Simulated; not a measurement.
The numbers below are computed, except where a source is named.
The calcium ion Ca4+, configuration [Ne] 3s2 3p4. Level of theory: scalar-relativistic Kohn-Sham, BLYP, spin-polarised, spherical densities, point nucleus; open shells are filled with parallel spins first (a radial shooting solver on a logarithmic mesh with Libxc functionals).

Local quantities along the radius. ELF = 1/(1 + alpha^2) is the electron localisation function; alpha = (tau - tau_W)/tau_unif compares the Pauli kinetic energy density with that of the uniform gas (summed over spins). tau is taken from the large components.

| r (bohr) | ELF | alpha |
|---|---|---|
| 0.005056 | 1.000 | 0.01414 |
| 0.006377 | 1.000 | 0.01507 |
| 0.008042 | 1.000 | 0.01640 |
| 0.01014 | 1.000 | 0.01832 |
| 0.01279 | 1.000 | 0.02114 |
| 0.01613 | 0.999 | 0.02536 |
| 0.0205 | 0.999 | 0.03228 |
| 0.02586 | 0.998 | 0.04341 |
| 0.03261 | 0.996 | 0.06307 |
| 0.04113 | 0.990 | 0.1007 |
| 0.05186 | 0.969 | 0.1791 |
| 0.06541 | 0.888 | 0.3552 |
| 0.08315 | 0.630 | 0.7658 |
| 0.1049 | 0.331 | 1.422 |
| 0.1322 | 0.257 | 1.700 |
| 0.1668 | 0.421 | 1.172 |
| 0.2103 | 0.695 | 0.6630 |
| 0.2652 | 0.834 | 0.4467 |
| 0.3372 | 0.848 | 0.4234 |
| 0.4252 | 0.674 | 0.6952 |
| 0.5363 | 0.204 | 1.976 |
| 0.6763 | 0.145 | 2.430 |
| 0.8529 | 0.610 | 0.7997 |
| 1.084 | 0.873 | 0.3811 |
| 1.367 | 0.866 | 0.3933 |
| 1.724 | 0.718 | 0.6271 |
| 2.175 | 0.327 | 1.433 |
| 2.743 | 0.041 | 4.828 |
| 3.459 | 0.001 | 26.30 |

On this mesh the ELF has minima near r = 0.13, 0.60 bohr, which separate the shells, and maxima near 0.30 (0.85), 1.2 (0.88).

Timing: the calculation behind this took 0.17 s on one thread (processor not recorded).
